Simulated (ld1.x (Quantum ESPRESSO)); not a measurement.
Ho PAW: all-electron and pseudo phase curves

ld1.x (Quantum ESPRESSO) 7.5 input, shortened:

```
&input
   title='Ho', zed=67., rel=1, dft='PZ', iswitch=3,
   config='[Xe] 4f11 5d0 6s2 6p0'
 /
 &inputp
   pseudotype=3, lpaw=.true., tm=.true., lloc=-1, rcloc=1.55,
   nlcc=.true., new_core_ps=.true.,
   which_augfun='BESSEL', rmatch_augfun=0.75
 /
8
5S  1  0   2.00   0.00  1.65  1.80  0.0
6S  2  0   2.00   0.00  1.65  1.80  0.0
5P  2  1   6.00   0.00  2.00  2.50  0.0
6P  3  1   0.00   0.00  2.00  2.50  0.0
5D  3  2   0.00   0.00  2.60  3.00  0.0
5D  3  2   0.00   4.10  2.60  3.00  0.0
4F  4  3  11.00   0.00  0.90  1.15  0.0
4F  4  3   0.00   1.00  0.90  1.15  0.0
 &test
   configts(1)='4f11 5s2 5p6 5d0 6s2 6p0'
 /
```

The phase is arctan(r·u′/u) with u = r·R(r), unwrapped; energies in Ry, scanned from -6 to 5 Ry. A pole is an energy at which the radial function vanishes at the test radius. The pseudo phase is shifted by a multiple of π to meet the all-electron one at the reference energy, and phase errors are pseudo minus all-electron; the curves can meet again beyond the range given. Levels narrower than the energy grid can be missing from the lists of poles.

| channel | radius (bohr) | reference energy (Ry) | poles, all-electron | poles, pseudo | unbroken range about the reference energy with phases within 0.05 rad | phase error 1 Ry above the reference energy (rad) |
| --- | --- | --- | --- | --- | --- | --- |
| s | 3.24 | -0.29 | -3.70, 1.44 | -3.70, 1.43, 4.98 | below 3.2 | -0.001 |
| p | 3.24 | -0.09 | -1.85, 2.57 | -3.92, -1.85, 2.19 | -3.9 to 2.3 | -0.040 |
| d | 3.24 | -0.09 | 0.47, 4.62 | 0.46, 4.62 | below 1.8 | -0.006 |
| f | 3.24 | -0.25 | -0.23, 2.90 | -0.23, 2.90 | the whole range | -0.000 |

The ghost test of this file was not conclusive. Its overlap operator is not positive definite in a basis up to 400 Ry (lowest eigenvalue p -0.29), so the file is unfit for use: the generalised eigenproblem breaks down once the basis is large enough, and its test numbers describe a broken file.

Phases in the s channel:

```tsv
E (Ry)	all-electron	pseudo
-6.00	1.436	1.436
-5.74	1.432	1.432
-5.48	1.428	1.428
-5.22	1.424	1.424
-4.96	1.419	1.419
-4.70	1.413	1.413
-4.44	1.407	1.406
-4.18	1.397	1.397
-3.92	1.379	1.379
-3.66	-1.685	-1.685
-3.40	-1.744	-1.744
-3.14	-1.760	-1.760
-2.88	-1.773	-1.773
-2.62	-1.788	-1.788
-2.36	-1.804	-1.804
-2.10	-1.825	-1.825
-1.84	-1.851	-1.851
-1.58	-1.886	-1.886
-1.32	-1.935	-1.935
-1.06	-2.010	-2.010
-0.80	-2.138	-2.138
-0.54	-2.400	-2.400
-0.28	-3.012	-3.013
-0.02	-3.849	-3.849
0.24	-4.280	-4.280
0.50	-4.471	-4.472
0.76	-4.574	-4.575
1.02	-4.640	-4.641
1.28	-4.688	-4.689
1.54	-4.726	-4.727
1.80	-4.758	-4.761
2.06	-4.789	-4.793
2.32	-4.819	-4.826
2.58	-4.853	-4.864
2.84	-4.894	-4.913
3.10	-4.946	-4.984
3.36	-5.021	-5.108
3.62	-5.146	-5.406
3.88	-5.395	-6.368
4.14	-5.986	-7.310
4.40	-6.853	-7.606
4.66	-7.307	-7.741
4.92	-7.503	-7.835
```

Time and hardware: the run behind this needed 1.6 s of wall time on one thread (processor not recorded).
